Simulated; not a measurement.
The first iterations of a band of C2H7BN2 (12 atoms, charge 0, multiplicity 1).

Method: RKS PBE0-D4/def2-SVP.

```yaml
movable_images: 9
climbing_image: yes
spring: 5.0 eV/Å²
optimiser: quadratic models (default)
start_path: through a guess of the saddle point
force_threshold: 0.05 eV/Å
iteration_limit: 60
end_points: relaxed
```

First end point:

```xyz
12
Properties=species:S:1:pos:R:3
C -1.307 0.648 1.011
C -0.101 0.702 0.103
N 1.148 0.084 0.586
B 0.633 -0.495 -0.558
N 0.826 -1.445 -1.556
H -2.232 0.849 0.446
H -1.248 1.396 1.821
H -1.404 -0.344 1.477
H 0.014 1.681 -0.397
H 1.968 0.533 0.970
H 1.642 -2.039 -1.599
H 0.138 -1.627 -2.272
```

Last end point:

```xyz
12
Properties=species:S:1:pos:R:3
C -1.497 0.745 0.975
C -0.228 0.943 0.180
N 1.091 0.492 0.813
B 0.715 -0.151 -0.277
N 1.310 -1.324 -1.099
H -2.395 0.890 0.350
H -1.558 1.468 1.809
H -1.546 -0.265 1.411
H -0.194 1.950 -0.276
H 2.186 -1.618 -0.650
H 1.515 -1.055 -2.065
H 0.679 -2.129 -1.136
```

| iteration | highest image above the first end (eV) | largest band force component (eV/Å) |
| --- | --- | --- |
| 1 | 5.952 | 28.293 |
| 2 | 4.584 | 3.321 |
| 3 | 4.038 | 5.329 |
| 4 | 3.690 | 3.229 |
| 5 | 3.554 | 1.332 |
| 6 | 3.548 | 0.933 |

Q: Does the band converge within its limit, and where does its top end?

A: It converged. It ended after 18 iterations with the highest image 3.561 eV above the first end. The profile has 2 maxima (images 2, 8) with wells between them (image 5): this band takes more than one step, which may be the mechanism or a detour left from its start path. Neighbouring images differ by up to 2.1 eV, so the band resolves the path poorly. A vibrational analysis at the climbing image gives one clearly imaginary mode, 1612i cm⁻¹: a first-order saddle point. The orbitals stay closed-shell, which can raise the energy where a bond breaks towards radicals; this wasn't checked here.

Run time: 2.6 min on 2 threads of AMD EPYC 9R45 96-Core Processor (Zen 5) (shared host), peak memory 0.24 GiB.
